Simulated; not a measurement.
Neutral hassium inside a hard spherical wall (all orbitals vanish at R), configuration held at [Rn] 5f14 6d6 7s2 and not refilled when levels cross. Method: scalar-relativistic Kohn-Sham, LDA (Slater exchange, Perdew-Wang correlation), spin-polarised, spherical densities, finite nucleus; open shells are filled with parallel spins first (spin-orbit coupling, left out, can overturn this in heavy ions); Fermi nuclear charge, rms radius 5.97 fm (estimated from 0.836 A^(1/3) + 0.57 fm); computed with a radial shooting solver on a logarithmic mesh with Libxc functionals. Eigenvalues in eV for spin up, with the zero of energy where the potential of the charges vanishes at infinity; a dash marks a level that is unbound or too diffuse for the functional's potential to be trusted. A positive occupied level is held by the wall or, in an anion where self-interaction has pushed it up, behind a barrier. The pressure on the wall is -dE/dV.

R (bohr)  E (hartree)  kinetic (hartree)    e(6p)    e(5f)   e(7s)   e(6d)  e(7p, empty)  e(7d, empty)  pressure (GPa)
free      -42505.1633          54565.062  -47.994  -43.096  -8.490  -6.106        -1.398             -               0
12        -42505.1633          54565.062  -47.993  -43.095  -8.489  -6.105        -1.374         2.078        0.000168
10        -42505.1632          54565.064  -47.983  -43.085  -8.482  -6.097        -1.300         2.933         0.00379
7         -42505.1558          54565.135  -47.666  -42.759  -8.228  -5.816        -0.442         6.734           0.503
5         -42505.0358          54565.926  -45.389  -40.340  -6.100  -3.767         3.963        17.453            17.2
4         -42504.6031          54568.165  -41.107  -35.606  -0.950   0.431        13.042        34.276             125
3.5       -42503.9343          54571.256  -36.909  -30.806   5.492   5.048        23.690        51.445             380
3         -42502.2971          54578.443  -29.843  -22.596  18.942  13.725        44.692        82.021            1320
2.5       -42497.7411          54597.753  -16.129   -7.173  50.403  32.122        90.023        141.97            5670
2         -42482.4908          54658.947   17.651   26.030  135.21  78.713        200.87        276.75           32400
1.5       -42416.2882          54901.262   134.14   113.64  409.27  232.59        529.27        647.04          283000

Timing: 11 timed runs behind this needed 0.4 to 0.49 s of wall time each (median 0.43 s), on one thread (processor not recorded).
